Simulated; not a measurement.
The numbers below are computed, except where a source is named.
All-electron atom: Ru19+ in [Ar] 3d7 (the NIST ground configuration). Code: a radial shooting solver on a logarithmic mesh with Libxc functionals. Model: Dirac Kohn-Sham, relativistic LDA (MacDonald-Vosko exchange, VWN5 correlation), spin-unpolarised, spherical densities, finite nucleus; open shells fill j = l - 1/2 first; Fermi nuclear charge, rms radius 4.4809 fm.

Radial electron density D(r) = 4 pi r^2 rho(r):

| r (bohr) | D(r) (e/bohr) |
|---|---|
| 0.002236 | 4.018 |
| 0.002775 | 5.770 |
| 0.003472 | 8.296 |
| 0.004343 | 11.75 |
| 0.005434 | 16.32 |
| 0.006798 | 22.13 |
| 0.008505 | 29.14 |
| 0.01064 | 36.99 |
| 0.01331 | 44.89 |
| 0.01652 | 51.37 |
| 0.02067 | 55.49 |
| 0.02586 | 55.92 |
| 0.03235 | 52.98 |
| 0.04047 | 49.06 |
| 0.05063 | 48.15 |
| 0.06335 | 53.15 |
| 0.07925 | 62.35 |
| 0.09836 | 68.50 |
| 0.1231 | 64.93 |
| 0.154 | 52.19 |
| 0.1926 | 41.26 |
| 0.241 | 41.16 |
| 0.3015 | 46.11 |
| 0.3771 | 42.29 |
| 0.4718 | 27.12 |
| 0.5856 | 11.71 |
| 0.7326 | 2.969 |
| 0.9166 | 0.4098 |
| 1.147 | 0.02720 |

D(r) has 3 maxima, at r = 0.0237, 0.103, 0.316 bohr, and minima at 0.0471, 0.215 bohr, inside which lie 2.04, 11.21 electrons.

Cost: the run behind this took 0.08 s of wall time on one thread (processor not recorded).
